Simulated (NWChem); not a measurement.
|  | SMILES | formula | geometry optimised at |
|---|---|---|---|
| A | N[SiH2]Br | SiNH4Br | B3LYP/6-31G* (spherical d) |
| B | [OH][InH2] | InH3O | PBE0/def2-SVP |
| C | CC[SiH](O)F | C2H7FOSi | PBE0/def2-SVP |
| D | [SH][Be][I] | BeHSI | PBE0/def2-SVP |

Problem. Rank by dipole moment, lowest first, as NWChem gives it at TPSS/def2-SVP; def2 core potentials past Kr. Flexible species stand in one conformer each, which need not be the lowest.

Solution. D (0.92 D), B (1.58 D), A (2.34 D), C (2.99 D)
